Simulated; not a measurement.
Coulomb parameter of the 6d shell of the hassium ion Hs3+ in the model configuration [Rn] 5f14 6d4 7s1, as a second difference U = [E(n + 0.5) + E(n - 0.5) - 2 E(n)] / (0.5)^2 with all orbitals relaxed. "Bare": the charge of the atom changes with n. "Screened": the 7s shell takes up the change at fixed total charge, which measures U(6d,6d) + U(7s,7s) - 2 U(6d,7s). Calculated with a radial shooting solver on a logarithmic mesh with Libxc functionals: scalar-relativistic Kohn-Sham, PBE, spin-unpolarised, spherical densities, finite nucleus; Fermi nuclear charge, rms radius 5.97 fm (estimated from 0.836 A^(1/3) + 0.57 fm).

case                   configuration  E - E(n) (eV)
start              [Rn] 5f14 6d4 7s1          0.000
bare +0.5        [Rn] 5f14 6d4.5 7s1        -15.598
bare -0.5        [Rn] 5f14 6d3.5 7s1         18.459
screened +0.5  [Rn] 5f14 6d4.5 7s0.5         -0.255
screened -0.5  [Rn] 5f14 6d3.5 7s1.5          0.377

U(bare) = 11.442 eV, U(screened by 7s) = 0.490 eV, against the Slater integral F0(6d,6d) = 13.605 eV with frozen orbitals.

Time and hardware: 5 timed runs behind this needed 0.19 to 0.2 s of wall time each (median 0.2 s), on one thread (processor not recorded).
